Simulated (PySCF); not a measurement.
Molecule: silole (SMILES C1=C[SiH2]C=C1).

Geometry:
```json
{"atom": "C1", "x (Å)": "-1.020", "y (Å)": "0.796", "z (Å)": "-0.370"}
{"atom": "C2", "x (Å)": "0.224", "y (Å)": "1.313", "z (Å)": "-0.275"}
{"atom": "Si3", "x (Å)": "1.347", "y (Å)": "-0.093", "z (Å)": "0.251"}
{"atom": "C4", "x (Å)": "-0.067", "y (Å)": "-1.322", "z (Å)": "0.296"}
{"atom": "C5", "x (Å)": "-1.179", "y (Å)": "-0.643", "z (Å)": "-0.058"}
{"atom": "H6", "x (Å)": "-1.896", "y (Å)": "1.385", "z (Å)": "-0.662"}
{"atom": "H7", "x (Å)": "0.441", "y (Å)": "2.362", "z (Å)": "-0.486"}
{"atom": "H8", "x (Å)": "2.009", "y (Å)": "0.121", "z (Å)": "1.576"}
{"atom": "H9", "x (Å)": "2.409", "y (Å)": "-0.428", "z (Å)": "-0.748"}
{"atom": "H10", "x (Å)": "-0.084", "y (Å)": "-2.385", "z (Å)": "0.545"}
{"atom": "H11", "x (Å)": "-2.172", "y (Å)": "-1.102", "z (Å)": "-0.121"}
```

Spin–spin couplings on one PBE0-D3(BJ)/def2-SVP geometry, PySCF, gas phase, non-relativistic, equivalent pairs averaged (spin–dipole term only in couplings to heteroatoms); isotopes ²⁹Si, ¹H, ¹³C; basis pcJ-1.

**Question.** How do the couplings (Hz) change with the functional? Times are CPU seconds on shared hosts with different chips, so compare them loosely.

**Answer.** 
```tsv
functional	functions	¹J(Si3,H8)	¹J(C2,H7)	¹J(C1,H6)	¹J(C2,Si3)	¹J(C1,C2)	¹J(C1,C5)	²J(Si3,H7)	core-s
LDA	199	-174.4	140.4	130.7	-45.9	44.4	37.6	-17.1	12
PBE	199	-193.2	163.1	153.8	-56.4	55.3	48.3	-18.2	14
KT2	199	-223.0	176.6	164.2	-52.0	44.3	39.2	-19.4	17
B3LYP	199	-216.4	176.6	167.8	-67.8	63.0	56.6	-18.3	38
PBE0	199	-203.0	168.8	160.2	-65.7	61.8	55.8	-16.4	18
B97-2	199	-212.8	161.5	153.1	-75.6	60.9	55.1	-16.7	17
CAM-B3LYP	199	-212.7	174.1	165.9	-68.6	62.5	57.0	-17.2	22
``` Left out for a near triplet instability: BHandHLYP/pcJ-1, HF/pcJ-1.
